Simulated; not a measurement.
**Question.** Name a neutral molecule of Al, As, C, F and H with HOMO energy (PBE0/def2-TZVPP) between -7.45 and -7.15 eV and size of the dipole moment (ωB97M-V/def2-TZVPP) between 3.60 and 3.90 D (PBE0-D4/def2-TZVP geometry).

**Answer.** `[CH3][Al-]([CH3])([F])[AsH3+]` (-7.35 eV, 3.70 D). Other molecules can fit too; these were computed, each in one conformer that needn't be the lowest.

Wall-clock time of a run on this molecule: PBE0-D4/def2-TZVP relaxation, 2.5 min. It ran on one NVIDIA H100 GPU, with 2 threads (processor not recorded). Shared GPU; development build.
